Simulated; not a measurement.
Saddle point of CF7Si, doublet (SiF₄ ([F][Si]([F])([F])[F]) + CF₃ ([F][C]([F])[F]) → CF₄ ([F][C]([F])([F])[F]) + SiF₃ ([F][Si]([F])[F]); bonds formed: F1–C6; bonds broken: F1–Si2), PBE0-D4/def2-TZVP structure:

```
9
angstrom
F -0.5983 -0.1377 0.1752
Si -0.3738 0.4969 -1.5894
F 0.7255 -0.5779 -1.9716
F -1.1147 0.8528 -2.9525
F 0.3872 1.8180 -1.1608
C 0.1305 -0.5487 1.6446
F 0.1382 -1.8422 1.6856
F 1.3190 -0.0397 1.6055
F -0.6134 -0.0215 2.5634
```

Energies are electronic, without zero-point energy. Barriers and step energies count from the start structure reached by relaxing down the imaginary mode; all methods use the PBE0-D4 structures, on which another method's saddle can fall below an end. Basis: def2-TZVPP, with def2-QZVPP for the basis limit; cores frozen in the correlated methods; orbitals are unrestricted. B3LYP uses VWN-RPA correlation. Extrapolation: Hartree–Fock as exp(−7.88 √X), correlation as X^−2.97.

```tsv
method	barrier (kJ/mol)	step energy (kJ/mol)
SPW92	?	110.1
PBE-D4	211.2	122.6
BLYP-D4	?	139.6
r2SCAN-D4	244.1	138.9
B97M-V	?	142.3
PBE0-D4	257.3	129.0
B3LYP-D4	257.2	142.7
r2SCAN0-D4	278.6	142.5
BHLYP-D4	309.7	150.2
CAM-B3LYP-D4	276.2	140.9
wB97X-V	284.0	136.1
wB97M-V	272.1	136.1
B2PLYP	280.2	143.7
PBE-QIDH	299.0	136.2
RPA on PBE	276.4	135.9
HF	400.2	155.2
MP2	309.9	139.0
CCSD	319.9	144.6
CCSD(T)	302.9	141.4
```

(1) Fill in the withheld barriers. (Judge from chemistry; the value comes from the calculation.)

T1 diagnostic: at most 0.018. ⟨S²⟩ of the unrestricted Hartree–Fock references: 0.75 to 0.80 (a pure state has 0.75). The unrestricted reference is spin-contaminated, which hurts MP2 most.

Results:

(1) By the calculation: B97M-V 253.0; BLYP-D4 221.7; SPW92 186.1 kJ/mol. Each is the energy of the saddle less that of the start structure, by the same method.

For comparison, the barrier by CCSD(T) at an estimated basis limit (MP2 extrapolated from triple and quadruple zeta, plus CCSD(T) − MP2 in triple zeta) is 301.3 kJ/mol.

Radical steps of this kind take place in plasma deposition and etching.

Labels in which every atom is bracketed show which atoms are joined, not bond orders.

For scale, one of the runs: CCSD(T)/def2-TZVPP, 290 basis functions, launched by `dft run in.yaml --threads 4 --pin off --events-out ev --progress --plain --max-ram 66560MiB --backend cuda --devices 0, --max-vram 37GiB`. Time: 53 s of wall clock on 4 CPU threads of an AMD EPYC 7R13 and a share of one NVIDIA H100; the host was shared. Peak host memory: 2.1 GiB.
